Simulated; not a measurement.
C2H9BOSi can be A, `B[SiH](C)CO`, or B, `BC(O)[SiH2]C`.

Calculated with an electronic-structure code (gas phase, PBE0-D4/def2-TZVP geometries, no zero-point term in ΔE). CCSD(T)/CBS is the MP2 limit (def2-TZVPP, def2-QZVPP) plus CCSD(T) − MP2 in def2-TZVPP, frozen cores. Functionals use def2-TZVPP. B3LYP here is the variant with VWN-RPA as its local correlation; programs differ in this. Each species was taken in one conformer, which may not be the lowest.

Q: Which isomer does CCSD(T)/CBS put lower? Give the gap. (Best estimate.)

A: the program gave: B, by 48.1 kJ/mol.

Q: Give E(B) − E(A) in kJ/mol with ωB97M-V, PBE-D4, PBE0-D4, MP2/def2-TZVPP, HF/def2-TZVPP, B3LYP, CCSD(T)/def2-TZVPP. (An estimate is asked.)

A: Computed: ωB97M-V -55.4, PBE-D4 -52.9, PBE0-D4 -50.5, MP2/def2-TZVPP -54.3, HF/def2-TZVPP -38.5, B3LYP -48.8, CCSD(T)/def2-TZVPP -48.0. None reverses the order clearly.

Largest T1 diagnostic: 0.012.

In def2-TZVPP, CCSD(T) changes the Hartree–Fock value by −9.5 kJ/mol (the triples alone add −2.6 kJ/mol) and MP2 changes it by −15.7 kJ/mol.

Wall-clock times of runs on species here (14 atoms): PBE-D4/def2-TZVPP single point (2 runs), 2.2 to 3.3 s each; CCSD(T)/def2-TZVPP single point (2 runs), 2.8 to 5.1 min each. They ran on 4 threads of AMD EPYC 9B14 or Arm Neoverse V1. The hosts were shared, so the times are rough. The program was a development build.
